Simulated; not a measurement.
A set of 12 reactions (ligand exchange), with CCSD(T)/CBS values in kJ/mol:

```json
{"reaction": "`CC[SiH2]Br` + `O[SiH3]` → `[SiH3]O[SiH2]Br` + `CC`", "ΔE": "-120.3"}
{"reaction": "`BOC#N` + `[SiH3][SiH2]N[SiH2]Cl` → `BN([SiH2][SiH3])[SiH2]Cl` + `N#CO`", "ΔE": "2.8"}
{"reaction": "`B[SiH2][GeH3]` + H–F → `F[SiH2][GeH3]` + BH₃", "ΔE": "-124.3"}
{"reaction": "`[SiH3][O][Al]([Cl])[Br]` + HCl → `[Cl][Al]([Cl])[Br]` + `O[SiH3]`", "ΔE": "2.9"}
{"reaction": "`C[Si](C)(C)C[Si](C)(F)F` + `[Li][OH]` → `[Li][O][Si](C)(C)C` + `C[Si](C)(F)F`", "ΔE": "-126.4"}
{"reaction": "`CNB(C)N` + CH₃OH → `COB(C)N` + CH₃NH₂", "ΔE": "-25.3"}
{"reaction": "`B[SiH2][GeH3]` + `OBF` → `B[SiH2]OBF` + GeH₄", "ΔE": "-55.6"}
{"reaction": "`[CH3][Al]([NH2])[Br]` + NH₃ → `[CH3][Al]([NH2])[NH2]` + HBr", "ΔE": "88.3"}
{"reaction": "`[F][Al]([SH])[Cl]` + H₂Se → `[F][Al]([Cl])[SeH]` + H₂S", "ΔE": "-8.3"}
{"reaction": "`[SiH3][GeH2][B](Cl)Cl` + `N=C=O` → `O=C=NB(Cl)Cl` + `[SiH3][GeH3]`", "ΔE": "-90.7"}
{"reaction": "`F[SiH2][AlH][NH][SiH3]` + `N[SiH2][SiH3]` → `F[SiH2]N[SiH2][SiH3]` + `[AlH2][NH][SiH3]`", "ΔE": "-91.0"}
{"reaction": "`[SiH3]S[SiH2]Cl` + `SS` → `SS[SiH2]Cl` + `[SiH3]S`", "ΔE": "5.9"}
```

Gas-phase electronic energies from the program, PBE0-D4/def2-TZVP geometries. CCSD(T)/CBS adds triple-zeta CCSD(T) − MP2 to the extrapolated MP2 energy (def2 sets, frozen cores). This one scheme is used for every species. DFT in def2-TZVPP. B3LYP here is the variant with VWN-RPA as its local correlation; programs differ in this. For Br, Ge, Li, Se outer-core shells are correlated without core-valence functions, which leaves a few kJ/mol of doubt a bond. Scalar relativity is left out up to krypton. One conformer a species, not always the lowest.

**Question.** Give the mean, mean absolute and largest difference (level minus CCSD(T)/CBS, kJ/mol) for: PBE-D4, PBE0-D4, ωB97M-V, B2PLYP, PBE0, B3LYP, HF/def2-TZVPP, CCSD/def2-TZVPP, CCSD(T)/def2-TZVPP, HF/def2-QZVPP, SCS-MP2/def2-QZVPP, HF/CBS(def2), MP2/CBS(def2), CCSD/CBS(def2). (Best estimate.)

**Answer.** The calculation gave: 
```json
{"level": "PBE-D4", "mean": "6.8", "mean absolute": "9.3", "largest": "22.7"}
{"level": "PBE0-D4", "mean": "4.4", "mean absolute": "7.0", "largest": "15.0"}
{"level": "ωB97M-V", "mean": "-1.7", "mean absolute": "3.1", "largest": "-9.5"}
{"level": "B2PLYP", "mean": "-3.5", "mean absolute": "4.9", "largest": "-12.8"}
{"level": "PBE0", "mean": "3.3", "mean absolute": "5.9", "largest": "15.2"}
{"level": "B3LYP", "mean": "-3.2", "mean absolute": "6.0", "largest": "-15.9"}
{"level": "HF/def2-TZVPP", "mean": "-11.6", "mean absolute": "16.7", "largest": "-36.8"}
{"level": "CCSD/def2-TZVPP", "mean": "-2.0", "mean absolute": "3.4", "largest": "-7.6"}
{"level": "CCSD(T)/def2-TZVPP", "mean": "-0.7", "mean absolute": "1.9", "largest": "4.6"}
{"level": "HF/def2-QZVPP", "mean": "-12.5", "mean absolute": "17.7", "largest": "-39.6"}
{"level": "SCS-MP2/def2-QZVPP", "mean": "-4.2", "mean absolute": "5.1", "largest": "-14.3"}
{"level": "HF/CBS(def2)", "mean": "-12.6", "mean absolute": "17.9", "largest": "-40.0"}
{"level": "MP2/CBS(def2)", "mean": "-1.4", "mean absolute": "2.9", "largest": "-8.9"}
{"level": "CCSD/CBS(def2)", "mean": "-1.3", "mean absolute": "2.0", "largest": "-4.9"}
```

The largest T1 diagnostic in the set is 0.018, for `N=C=O` (customary mark 0.02).

CCSD(T)/CBS is a level of theory with its own doubt, and the functionals carry their triple-zeta basis error, so these figures describe this set and don't rank the functionals.

Wall times of runs on species here (2 to 23 atoms): PBE-D4/def2-TZVPP single point (46 runs), 0.2 to 8 s each on 2 to 6 threads, plus one NVIDIA H100 GPU for 4 of the runs; B97M-V/def2-TZVPP single point (39 runs), 0.45 to 15 s each on 2 to 6 threads, plus one NVIDIA H100 GPU for 2 of the runs; wB97M-V/def2-TZVPP single point (46 runs), 0.55 to 28 s each on 2 to 6 threads, plus one NVIDIA H100 GPU for 4 of the runs; CCSD(T)/def2-QZVPP single point (16 runs), 0.75 s to 4.8 min each on 2 threads, plus one NVIDIA H100 GPU for 2 of the runs; PBE0-D4/def2-TZVP relaxation (46 runs), 0.6 to 95 s each on 2 to 6 threads, plus one NVIDIA H100 GPU for 6 of the runs; PBE0-D4/def2-TZVP vibrational analysis (37 runs), 1.2 s to 6.3 min each on 2 to 4 threads, plus one NVIDIA H100 GPU for 2 of the runs. They ran on various AMD EPYC, Arm Neoverse and Intel Xeon processors (where recorded). Some hosts and some GPUs were shared with other jobs. The program was a development build.
